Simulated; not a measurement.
A set of 12 reactions (redistribution), with CCSD(T)/CBS values in kJ/mol:

```
                                                                         reaction      ΔE
                        `C[SiH](C)[SiH2]Cl` + `BCI` → `C[SiH](C)I` + `BC[SiH2]Cl`  -134.7
                                          `NB(S)Br` + `CBCl` → `CB(N)S` + `ClBBr`     3.7
                  `C=COBC` + `[CH3][SnH2][SiH3]` → `BOC=C` + `C[SiH2][SnH2][CH3]`     2.4
        `F[SiH](F)Br` + `N[SiH](Cl)N[SiH3]` → `F[SiH](Br)N[SiH3]` + `N[SiH](F)Cl`    -4.6
                `[BH2][GeH2][Cl]` + `C[CH2][ZnH]` → `[Cl][GeH3]` + `BC[CH2][ZnH]`    -7.9
                     `[BH2][AlH][CH3]` + `NCSP` → `[BH2][Al]([CH3])[NH2]` + `CSP`  -160.5
                            `S[SiH](S)Cl` + `OCB(F)S` → `OC[SiH](S)Cl` + `FB(S)S`     4.4
                                `OBB[SiH3]` + `NP[TeH]` → `NPB[SiH3]` + `OB[TeH]`   -65.6
                  `S[SiH2]BCl` + `C=C[NH][GaH2]` → `C=CN[SiH2]S` + `Cl[BH][GaH2]`     2.7
                    `CN(C)B(F)S` + `B[CH2][GeH3]` → `FB(S)[CH2][GeH3]` + `BN(C)C`   -38.9
`C=N[SiH2]O[SiH3]` + `CN[SiH](N)[SiH3]` → `C=N[SiH2]NC` + `N[SiH]([SiH3])O[SiH3]`    -1.4
  `C#C[SiH](OC)OC` + `N#[C][Al]([F])[F]` → `CO[SiH](C#N)OC` + `C#[C][Al]([F])[F]`    -0.5
```

Program: an electronic-structure code. Geometries: PBE0-D4/def2-TZVP. ΔE: electronic, gas phase. CBS: MP2 limit from def2 TZ/QZ plus the TZ coupled-cluster correction, frozen cores. Functionals use def2-TZVPP. B3LYP here is the variant with VWN-RPA as its local correlation; programs differ in this. def2 core potentials past Kr. For Br, Ga, Ge, I, Sn, Te outer-core shells are correlated without core-valence functions, which leaves a few kJ/mol of doubt a bond. Scalar relativity is left out up to krypton. One conformer a species, not always the lowest. Close contacts that the SMILES don't draw, and that count in the energies: I···B 2.50 Å in `BCI`.

Question: Give the mean, mean absolute and largest difference (level minus CCSD(T)/CBS, kJ/mol) for: PBE-D4, r2SCAN-D4, PBE0-D4, ωB97X-V, B2PLYP, r2SCAN, B3LYP, MP2/def2-TZVPP, CCSD/def2-TZVPP, CCSD(T)/def2-TZVPP, HF/def2-QZVPP, SCS-MP2/def2-QZVPP, HF/CBS(def2), CCSD/CBS(def2). (An estimate is asked.)

Answer: the program gave:
| level | mean | mean absolute | largest |
| --- | --- | --- | --- |
| PBE-D4 | 3.1 | 4.8 | 19.5 |
| r2SCAN-D4 | 0.4 | 2.3 | 6.2 |
| PBE0-D4 | 1.7 | 2.5 | 12.4 |
| ωB97X-V | 0.2 | 3.1 | 7.4 |
| B2PLYP | -0.6 | 1.5 | 3.8 |
| r2SCAN | 0.3 | 2.2 | 5.8 |
| B3LYP | 0.6 | 2.5 | 12.5 |
| MP2/def2-TZVPP | -2.1 | 2.9 | -10.3 |
| CCSD/def2-TZVPP | -0.4 | 0.9 | -3.3 |
| CCSD(T)/def2-TZVPP | -0.2 | 1.8 | -4.6 |
| HF/def2-QZVPP | -1.1 | 8.2 | -32.4 |
| SCS-MP2/def2-QZVPP | -1.2 | 1.9 | -8.4 |
| HF/CBS(def2) | -1.1 | 8.3 | -32.4 |
| CCSD/CBS(def2) | -0.1 | 2.1 | -6.6 |

The largest T1 diagnostic in the set is 0.017, for `NPB[SiH3]` (customary mark 0.02).

CCSD(T)/CBS is a level of theory with its own doubt, and the functionals carry their triple-zeta basis error, so these figures describe this set and don't rank the functionals.

Wall times of runs on species here (4 to 15 atoms): PBE-D4/def2-TZVPP single point (48 runs), 0.85 to 12 s each on 2 to 4 threads, plus one NVIDIA H100 GPU for 7 of the runs; r2SCAN-D4/def2-TZVPP single point (48 runs), 1.2 to 12 s each on 2 to 4 threads, plus one NVIDIA H100 GPU for 7 of the runs; wB97X-V/def2-TZVPP single point (48 runs), 2 to 18 s each on 2 to 4 threads, plus one NVIDIA H100 GPU for 7 of the runs; CCSD(T)/def2-QZVPP single point, 22 s on one NVIDIA H100 GPU, with 2 threads; PBE0-D4/def2-TZVP relaxation (48 runs), 4.6 s to 3.2 min each on 2 to 4 threads, plus one NVIDIA H100 GPU for 7 of the runs; PBE0-D4/def2-TZVP vibrational analysis (33 runs), 14 s to 5 min each on 2 to 4 threads. They ran on various AMD EPYC, Arm Neoverse and Intel Xeon processors (where recorded). Some hosts and some GPUs were shared with other jobs. The program was a development build.
